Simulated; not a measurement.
Reactions of C$_{3}$H$_{6}$Si, SMILES `[SiH3]C1=CC1`.

Calculated with an electronic-structure code (gas phase, PBE0-D4/def2-TZVP geometries, no zero-point term in ΔE). CCSD(T)/CBS adds triple-zeta CCSD(T) − MP2 to the extrapolated MP2 energy (def2 sets, frozen cores). This one scheme is used for every species, atoms too. Open shells (•) are unrestricted, without spin–orbit coupling. Spin–orbit coupling would lower the free atoms: a little for C, Si. Each species was taken in one conformer, which may not be the lowest.

Problem. Order these by ΔE at CCSD(T)/CBS, lowest first. (An estimate is asked.)
A. `[SiH3]C1=CC1` + `S[SiH2]S` → `[SiH3]S[SiH2]S` + `C1=CC1`
B. `[SiH3]C1=CC1` → `CC1=C[SiH2]1`
C. `[SiH3]C1=CC1` + `OP[SiH3]` → `OP([SiH3])[SiH3]` + `C1=CC1`
D. `[SiH3]C1=CC1` → `C[SiH]1C=C1`
E. `[SiH3]C1=CC1` + `COB(O)F` → `OB(F)O[SiH3]` + `CC1=CC1`
F. `[SiH3]C1=CC1` → 3 C• + 6 H• + Si•
G. `[SiH3]C1=CC1` + NH₃ → `NC1=CC1` + SiH₄
H. `[SiH3]C1=CC1` → `C1=CC1` + `[SiH2]`

Solution. E (-1.46 eV), D (-1.00 eV), B (-0.72 eV), A (-0.40 eV), C (+0.07 eV), G (+0.66 eV), H (+2.71 eV), F (+38.88 eV).

Largest T1 diagnostic: 0.014, for `[SiH2]`.

Wall-clock times of runs on species here (3 to 11 atoms): PBE0-D4/def2-TZVP relaxation (15 runs), 1.3 to 56 s each; PBE0-D4/def2-TZVP vibrational analysis (13 runs), 0.9 s to 4.2 min each. They ran on 2 to 4 threads of various AMD EPYC, Arm Neoverse and Intel Xeon processors (where recorded). Some hosts were shared, so the times are rough. The program was a development build.
